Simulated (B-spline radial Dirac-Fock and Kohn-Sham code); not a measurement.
**Scattering functions of Fr⁶⁵⁺**

System: Fr⁶⁵⁺, [Ar] 3d4.

Method: Dirac-Fock orbitals of the configuration average with a finite nucleus. Computed with a radial B-spline solver. f₀ is the Fourier transform of the spherical electron density, S the Waller-Hartree incoherent function, and s = sin θ/λ.

| s (Å⁻¹) | f₀ | S |
| --- | --- | --- |
| 0 | 22.000 | 0.000 |
| 0.05 | 21.994 | 0.006 |
| 0.1 | 21.975 | 0.024 |
| 0.15 | 21.944 | 0.054 |
| 0.2 | 21.901 | 0.095 |
| 0.25 | 21.845 | 0.149 |
| 0.3 | 21.777 | 0.214 |
| 0.35 | 21.698 | 0.290 |
| 0.4 | 21.606 | 0.377 |
| 0.45 | 21.503 | 0.474 |
| 0.5 | 21.389 | 0.583 |
| 0.6 | 21.128 | 0.829 |
| 0.7 | 20.826 | 1.112 |
| 0.8 | 20.485 | 1.428 |
| 0.9 | 20.108 | 1.774 |
| 1 | 19.699 | 2.146 |
| 1.1 | 19.262 | 2.540 |
| 1.2 | 18.800 | 2.952 |
| 1.4 | 17.815 | 3.815 |
| 1.6 | 16.776 | 4.705 |
| 1.8 | 15.712 | 5.598 |
| 2 | 14.650 | 6.475 |
| 2.5 | 12.148 | 8.512 |
| 3 | 10.043 | 10.254 |
| 3.5 | 8.422 | 11.699 |
| 4 | 7.249 | 12.889 |
| 5 | 5.829 | 14.713 |
| 6 | 4.990 | 16.072 |

f₀ starts at the number of electrons, 22, and has fallen to half at s ≈ 2.77 Å⁻¹. The sum of ⟨r²⟩ over the electrons is 0.3383 bohr².
